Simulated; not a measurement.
Cost and result for the atomization energy of CH5GeNSSi (10 atoms, 9 bonds).

Cartesian coordinates in Å:
```
Si -1.3250 0.8227 0.9043
S 0.5458 0.4140 1.8131
Ge 1.0065 -1.6271 0.8808
C 1.8679 -0.1924 -1.9907
N 1.4482 -0.7164 -1.0670
H -2.3507 -0.1900 1.2643
H -1.2094 0.8674 -0.5801
H -1.7942 2.1599 1.3653
H -0.4483 -1.8427 0.2631
H 2.2594 0.3045 -2.8531
```

The species carries charge 0 and has multiplicity 1. Correlated methods include outer-core shells of Ge, which these sets cover unevenly. Scalar relativity is left out up to krypton. The bonds changed during the relaxation, so this is another structure than the one it started from. Geometry: relaxed with PBE0-D4/def2-TZVP. It is one conformer, not always the lowest. Program: an electronic-structure code. All runs use 4 threads of an Arm Neoverse V2 on a shared host. Times are those of one run each, without the atoms' runs, and a repeat can differ threefold. Electronic energies, without spin–orbit coupling; frozen cores. CCSD(T)/CBS adds CCSD(T) − MP2 in def2-TZVPP to the MP2 limit, and its time is that of the two runs behind it. T1 = 0.014. With those shells the extrapolation isn't a true limit. HSE06 is the plane-wave form, built on full-range PBE exchange.

CCSD(T)/CBS is a level of theory with its own doubt, some kJ/mol a heavy atom from the limit and from the frozen cores, so smaller differences don't rank the functionals.

```csv
level,functions,wall time,atomization (kJ/mol),difference from CCSD(T)/CBS,per bond
BLYP-D4/def2-TZVPP,264,2.4 s,3307.7,14.2,1.6
BHLYP-D4/def2-TZVPP,264,4 s,3177.4,-116.1,-12.9
HSE06-D4/def2-TZVPP,264,4.2 s,3269.5,-24.0,-2.7
CAM-B3LYP-D4/def2-TZVPP,264,4.3 s,3281.2,-12.3,-1.4
r2SCAN-D4/def2-TZVPP (with forces),264,5.5 s,3282.5,-11.0,-1.2
r2SCANh-D4/def2-TZVPP,264,6.5 s,3252.4,-41.1,-4.6
B2PLYP/def2-TZVPP,264,6.5 s,3245.2,-48.3,-5.4
CCSD(T)/def2-SVP,121,8 s,3037.8,-255.7,-28.4
B97M-V/def2-TZVPP,264,10 s,3312.6,19.1,2.1
ωB97M-V/def2-TZVPP (with forces),264,13 s,3297.3,3.8,0.4
MP2/def2-QZVPP,493,29 s,3296.8,3.3,0.4
CCSD(T)/def2-TZVPP,264,3.7 min,3186.6,-106.9,-11.9
CCSD(T)/CBS(def2),–,4.2 min,3293.5,0.0,0.0
```

In def2-TZVPP, CCSD(T) changes the Hartree–Fock value by +939.8 kJ/mol (the triples alone add +68.3 kJ/mol) and MP2 changes it by +987.4 kJ/mol; breaking electron pairs costs correlation energy, which Hartree–Fock lacks. The D4 term adds +48.1 kJ/mol with B3LYP and +25.4 kJ/mol with PBE0; it sums over pairs of atoms, weighted by their polarisabilities, and B3LYP, whose exchange is more repulsive, gets the larger term. From BLYP to BHLYP (50 % exact exchange), in def2-TZVPP and without D4, the atomization energy moves by −108.8 kJ/mol: exact exchange takes away binding that semilocal exchange gives to molecules.

B3LYP here is the variant with VWN-RPA as its local correlation; programs differ in this.

For some Ge, Se and Sn compounds the MP2-based and the directly extrapolated limit differ by 10 to 25 kJ/mol.
